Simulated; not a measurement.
Program: an electronic-structure code. Geometries: PBE0-D4/def2-TZVP. ΔE: electronic, gas phase. CCSD(T)/CBS is the MP2 limit (def2-TZVPP, def2-QZVPP) plus CCSD(T) − MP2 in def2-TZVPP, frozen cores. DFT in def2-TZVPP. For Ge outer-core shells are correlated without core-valence functions, which leaves a few kJ/mol of doubt a bond. Scalar relativity is left out up to krypton. Each species was taken in one conformer, which may not be the lowest.

Reaction (cleavage of the Si–B bond): `CB(C)[SiH2]N` + `[NH2][GeH2][NH2]` → `N[SiH2][NH][GeH2][NH2]` + `CBC`

`CB(C)[SiH2]N`:

```xyz
15

C    -0.423    1.192    1.181
B     0.374    0.050    0.475
C     1.720   -0.460    1.086
Si   -0.311   -0.821   -1.226
N    -1.687   -0.145   -2.035
H     0.175    1.824    1.845
H    -1.147    0.669    1.829
H    -1.024    1.816    0.515
H     2.011   -1.478    0.817
H     2.491    0.200    0.654
H     1.792   -0.333    2.171
H     0.788   -0.844   -2.238
H    -0.635   -2.244   -0.892
H    -2.568   -0.079   -1.550
H    -1.556    0.655   -2.633
```

`[NH2][GeH2][NH2]`:

Z-matrix (Å, degrees):
```
Ge
N 1 1.832
N 1 1.832 2 103.7
H 1 1.547 2 105.1 3 -123.1
H 1 1.547 2 116.8 3 115.1
H 2 1.010 1 115.2 3 168.1
H 2 1.010 1 114.4 3 -63.9
H 3 1.010 1 115.2 2 168.1
H 3 1.010 1 114.5 2 -63.9
```

`N[SiH2][NH][GeH2][NH2]`:

Cartesian coordinates in Å:
```
N -0.671 -0.106 -2.753
Si -0.619 0.508 -1.155
N 0.700 -0.152 -0.287
Ge 0.655 -0.823 1.430
N 0.414 0.411 2.767
H -0.761 -1.091 -2.939
H -1.040 0.454 -3.503
H -1.790 0.183 -0.285
H -0.583 1.986 -1.347
H 1.621 -0.070 -0.693
H 2.024 -1.484 1.654
H -0.530 -1.792 1.540
H -0.512 0.814 2.793
H 1.091 1.162 2.778
```

`CBC`:

Z-matrix (Å, degrees):
```
C
B 1 1.558
H 1 1.093 2 113.7
H 1 1.102 2 105.5 3 114.6
H 1 1.092 2 115.1 3 -128.0
C 2 1.557 1 123.5 3 143.0
H 2 1.204 1 118.3 3 -36.9
H 6 1.102 2 105.4 1 -101.6
H 6 1.093 2 113.8 1 143.8
H 6 1.093 2 115.0 1 15.7
```

```csv
level,ΔE (kcal/mol),difference from CCSD(T)/CBS
PBE-D4,-21.0,4.5
r2SCAN-D4,-24.2,1.3
ωB97X-V,-24.8,0.7
ωB97M-V,-25.9,-0.4
PBE,-20.9,4.6
r2SCAN,-24.2,1.3
PBE0,-22.6,2.9
HF/def2-TZVPP,-29.0,-3.5
MP2/def2-TZVPP,-27.3,-1.8
CCSD/def2-TZVPP,-25.9,-0.4
HF/def2-QZVPP,-29.3,-3.8
MP2/def2-QZVPP,-27.4,-1.9
SCS-MP2/def2-QZVPP,-27.5,-2.0
HF/CBS(def2),-29.3,-3.8
MP2/CBS(def2),-27.3,-1.8
CCSD/CBS(def2),-25.9,-0.4
CCSD(T)/CBS,-25.5,0
```

Largest T1 diagnostic among the species: 0.011.

In def2-TZVPP, CCSD(T) changes the Hartree–Fock value by +3.5 kcal/mol (the triples alone add +0.4 kcal/mol) and MP2 changes it by +1.7 kcal/mol. From PBE to PBE0 (25 % exact exchange), in def2-TZVPP and without D4, ΔE moves by −1.7 kcal/mol.

CCSD(T)/CBS has its own doubt, a few kJ/mol and more with outer-core shells, so smaller differences from it don't rank the levels.

Wall times of runs on species here (9 to 15 atoms): PBE-D4/def2-TZVPP single point (4 runs), 1.1 to 6.5 s each on 2 to 4 threads, plus one NVIDIA H100 GPU for one of the runs; r2SCAN-D4/def2-TZVPP single point (4 runs), 1.7 to 6 s each on 2 to 4 threads, plus one NVIDIA H100 GPU for one of the runs; B97M-V/def2-TZVPP single point (3 runs), 3 to 8 s each on 2 to 4 threads; wB97M-V/def2-TZVPP single point (4 runs), 3.7 to 13 s each on 2 to 4 threads, plus one NVIDIA H100 GPU for one of the runs; CCSD(T)/def2-TZVPP single point (4 runs), 14 s to 7.3 min each on 2 to 4 threads, plus one NVIDIA H100 GPU for one of the runs; PBE0-D4/def2-TZVP vibrational analysis (3 runs), 41 s to 3.1 min each on 2 to 4 threads. The processor was AMD EPYC 7R13 (where recorded). Some hosts and some GPUs were shared, and the program was a development build.
